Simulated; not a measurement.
`BOCCC` + `CCO` → `CCOCC` + `BOC`  (substitution at a C–C bond)

Calculated with an electronic-structure code (gas phase, PBE0-D4/def2-TZVP geometries, no zero-point term in ΔE). CCSD(T)/CBS is the MP2 limit (def2-TZVPP, def2-QZVPP) plus CCSD(T) − MP2 in def2-TZVPP, frozen cores. DFT in def2-TZVPP. Each species was taken in one conformer, which may not be the lowest.

`BOCCC`:

Cartesian coordinates in Å:
```
B -2.274 0.946 -0.976
O -1.026 0.556 -1.263
C 0.020 0.596 -0.305
C 0.478 -0.802 0.043
C 1.651 -0.787 1.008
H -3.087 0.856 -1.849
H -2.540 1.365 0.121
H -0.319 1.128 0.592
H 0.843 1.164 -0.748
H 0.749 -1.322 -0.880
H -0.364 -1.351 0.478
H 1.390 -0.286 1.944
H 1.971 -1.800 1.254
H 2.510 -0.263 0.580
```

`CCO`:

Cartesian coordinates in Å:
```
C 0.287 -0.720 -0.483
C -0.294 0.192 0.576
O 0.162 1.524 0.464
H -0.048 -1.750 -0.336
H 1.379 -0.702 -0.449
H -0.028 -0.410 -1.485
H 0.014 -0.140 1.570
H -1.392 0.152 0.548
H -0.079 1.853 -0.406
```

`CCOCC`:

Cartesian coordinates in Å:
```
C -0.381 2.269 0.482
C 0.220 0.888 0.417
O -0.282 0.236 -0.723
C 0.303 -1.018 -0.977
C -0.156 -2.112 -0.034
H -1.469 2.210 0.549
H -0.010 2.805 1.359
H -0.124 2.843 -0.410
H -0.025 0.327 1.330
H 1.319 0.947 0.357
H 0.022 -1.271 -2.003
H 1.401 -0.929 -0.951
H -1.245 -2.193 -0.047
H 0.164 -1.929 0.994
H 0.263 -3.073 -0.344
```

`BOC`:

Cartesian coordinates in Å:
```
B -1.232 0.173 0.522
O -0.467 -0.346 -0.446
C 0.936 -0.180 -0.471
H -0.731 0.809 1.414
H -2.409 -0.026 0.448
H 1.281 0.408 0.384
H 1.408 -1.164 -0.453
H 1.215 0.325 -1.398
```

Q: Is it downhill or uphill in electronic energy at CCSD(T)/CBS, and by how much? (Estimate.)

A: Computed: Uphill: ΔE = +44.7 kJ/mol.

Q: What do these levels give: PBE0-D4, ωB97X-V, B2PLYP, PBE, MP2/def2-TZVPP, MP2/def2-QZVPP? (An estimate is asked.)

A: The calculation gave: PBE0-D4 42.3, ωB97X-V 39.1, B2PLYP 39.5, PBE 40.1, MP2/def2-TZVPP 45.7, MP2/def2-QZVPP 47.1 kJ/mol.

Largest T1 diagnostic among the species: 0.014.

In def2-TZVPP, CCSD(T) changes the Hartree–Fock value by +5.4 kJ/mol (the triples alone add −0.3 kJ/mol) and MP2 changes it by +8.8 kJ/mol.

Wall times of runs on species here (8 to 15 atoms): PBE0-D4/def2-TZVPP single point (4 runs), 1 to 2.4 s each; wB97X-V/def2-TZVPP single point (4 runs), 2.7 to 7 s each; PBE0-D4/def2-TZVP relaxation (4 runs), 6 to 34 s each; MP2/def2-QZVPP single point (4 runs), 5 to 22 s each; PBE0-D4/def2-TZVP vibrational analysis (3 runs), 28 s to 1.9 min each; CCSD(T)/def2-TZVPP single point (4 runs), 11 s to 3.1 min each. They ran on 2 to 4 threads of various Arm Neoverse and Intel Xeon processors (where recorded). Some hosts were shared with other jobs. The program was a development build.
